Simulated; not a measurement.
Results of a calculation; reference values are marked as such.
Valence configurations of U (all share [Rn]). Level of theory: Dirac Kohn-Sham, BLYP, spin-unpolarised, spherical densities, point nucleus; open shells fill j = l - 1/2 first (a radial shooting solver on a logarithmic mesh with Libxc functionals). Energies are relative to 5f3 6d1 7s2; eigenvalues in eV.

| valence | E (eV) | e(5f5/2) | e(6d3/2) | e(7p1/2) | e(7s1/2) |
|---|---|---|---|---|---|
| 5f3 6d1 7s2 | 0.000 | -3.126 | -2.355 | - | -4.034 |
| 5f4 7s2 | 0.155 | -0.687 | - | - | -3.691 |
| 5f2.5 6d1.5 7s2 | 0.646 | -4.559 | -2.733 | - | -4.199 |
| 5f3 7s2 7p1 | 1.300 | -5.236 | - | -2.112 | -5.046 |
| 5f3 6d2 7s1 | 1.778 | -2.255 | -1.850 | - | -3.717 |
| 5f2 6d2 7s2 | 1.839 | -6.076 | -3.116 | - | -4.350 |
| 5f2 6d2.5 7s1.5 | 2.491 | -5.506 | -2.778 | - | -4.149 |
| 5f2 6d3.5 7s0.5 | 3.982 | -4.517 | -2.202 | - | -3.803 |
| 5f1 6d3 7s2 | 6.005 | -9.294 | -3.886 | - | -4.612 |
| 5f1 6d4 7s1 | 6.898 | -8.030 | -3.122 | - | -4.173 |

NIST lists [Rn] 5f3 6d1 7s2 as the ground configuration; this level of theory agrees among the configurations tried. The energies are those of spherical spin-averaged densities, not of single terms.

Cost: 10 timed runs behind this needed 0.19 to 0.29 s of wall time each (median 0.2 s), on one thread (processor not recorded).
